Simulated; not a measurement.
`c1csc(-c2cnc(-c3cnc(-c4cnc(-c5cnc(-c6cnc(-c7cnc(-c8cncs8)s7)s6)s5)s4)s3)s2)n1`. Total charge 0; triplet. Geometry PBE-D4/def2-SVP, that of the neutral singlet; atoms count from 1.

Cartesian coordinates in Å:
```
C -5.758 12.437 -2.202
C -4.484 12.942 -2.400
S -3.318 11.679 -2.218
C -4.642 10.551 -1.885
C -4.416 9.151 -1.606
C -5.390 8.185 -1.334
N -4.945 6.929 -1.102
C -3.625 6.857 -1.181
C -2.876 5.643 -0.979
C -3.398 4.381 -0.677
N -2.498 3.380 -0.531
C -1.258 3.807 -0.708
C -0.091 2.974 -0.616
C 1.264 3.284 -0.775
N 2.139 2.265 -0.623
C 1.508 1.130 -0.343
C 2.196 -0.118 -0.130
C 3.580 -0.326 -0.182
N 4.008 -1.586 0.052
C 2.997 -2.407 0.293
C 3.158 -3.810 0.576
C 4.366 -4.512 0.644
N 4.276 -5.832 0.927
C 3.018 -6.213 1.090
C 2.612 -7.557 1.399
C 1.339 -8.100 1.599
N 1.286 -9.423 1.880
C 2.500 -9.955 1.908
C 2.745 -11.353 2.184
C 1.786 -12.331 2.453
N 2.263 -13.587 2.684
C 3.570 -13.614 2.601
S 4.330 -12.079 2.229
S 3.807 -8.815 1.581
S 1.837 -4.906 0.893
S 1.405 -1.628 0.240
S -0.250 1.274 -0.251
S -1.137 5.537 -1.080
S -2.842 8.401 -1.561
N -5.839 11.106 -1.916
H -6.677 13.039 -2.262
H -4.180 13.968 -2.638
H -6.462 8.423 -1.307
H -4.475 4.201 -0.562
H 1.634 4.294 -1.011
H 4.288 0.485 -0.401
H 5.339 -4.030 0.478
H 0.409 -7.514 1.541
H 0.709 -12.116 2.481
H 4.190 -14.511 2.747
```

Single mean-field runs in def2-SVP are fitted with def2-universal-jkfit. At PBE0-D4/def2-SVP a singlet of charge 0 lies 1.73 eV below the triplet at the same geometry.

**Question.** Estimate the Mulliken populations of the heavy atoms from the PBE0/def2-SVP orbitals of the program.

**Answer.** 
```csv
atom,charge (e),spin (α − β)
C1,0.09,-0.02
C2,-0.13,0.04
S3,0.12,0.01
C4,-0.08,-0.03
C5,-0.11,0.09
C6,0.12,-0.04
N7,-0.16,0.06
C8,-0.05,-0.06
C9,-0.11,0.16
C10,0.12,-0.06
N11,-0.16,0.10
C12,-0.04,-0.05
C13,-0.12,0.24
C14,0.10,-0.01
N15,-0.17,0.10
C16,-0.06,0.06
C17,-0.11,0.20
C18,0.13,0.17
N19,-0.16,-0.01
C20,-0.05,0.25
C21,-0.11,-0.02
C22,0.12,0.25
N23,-0.16,-0.08
C24,-0.03,0.23
C25,-0.13,-0.08
C26,0.09,0.16
N27,-0.17,-0.05
C28,-0.03,0.12
C29,-0.16,-0.05
C30,0.11,0.08
N31,-0.17,-0.02
C32,0.01,0.06
S33,0.11,0.00
S34,0.19,0.00
S35,0.12,0.01
S36,0.12,0.06
S37,0.18,0.07
S38,0.13,0.05
S39,0.14,0.02
N40,-0.17,0.03
```
Mulliken values depend strongly on the basis.

**Question.** Where does the spin sit?

**Answer.** Summed by element: C 1.67, S 0.23, N 0.13, H -0.04, of 2 unpaired in all. Largest on single atoms: C20 0.25, C22 0.25, C13 0.24.

**Question.** And the Mayer bond orders between heavy atoms (over 0.3, the first 40 of 47)?

**Answer.** C1–C2 1.54 (1.38 Å); C1–N40 1.33 (1.36 Å); C2–S3 1.16 (1.73 Å); S3–C4 1.12 (1.77 Å); C4–C5 1.13 (1.45 Å); C4–N40 1.68 (1.32 Å); C5–C6 1.45 (1.40 Å); C5–S39 1.13 (1.74 Å); C6–N7 1.38 (1.35 Å); N7–C8 1.63 (1.32 Å); C8–C9 1.17 (1.44 Å); C8–S39 1.09 (1.77 Å); C9–C10 1.40 (1.40 Å); C9–S38 1.13 (1.75 Å); C10–N11 1.42 (1.35 Å); N11–C12 1.58 (1.32 Å); C12–C13 1.25 (1.44 Å); C12–S38 1.06 (1.77 Å); C13–C14 1.29 (1.40 Å); C13–S37 1.13 (1.75 Å); C14–N15 1.52 (1.35 Å); N15–C16 1.48 (1.33 Å); C16–C17 1.31 (1.44 Å); C16–S37 1.04 (1.77 Å); C17–C18 1.21 (1.40 Å); C17–S36 1.11 (1.74 Å); C18–N19 1.53 (1.35 Å); N19–C20 1.48 (1.33 Å); C20–C21 1.29 (1.44 Å); C20–S36 1.01 (1.77 Å); C21–C22 1.29 (1.40 Å); C21–S35 1.10 (1.75 Å); C22–N23 1.45 (1.35 Å); N23–C24 1.57 (1.32 Å); C24–C25 1.22 (1.44 Å); C24–S35 1.05 (1.77 Å); C25–C26 1.40 (1.40 Å); C25–S34 1.12 (1.75 Å); C26–N27 1.41 (1.35 Å); N27–C28 1.62 (1.33 Å).
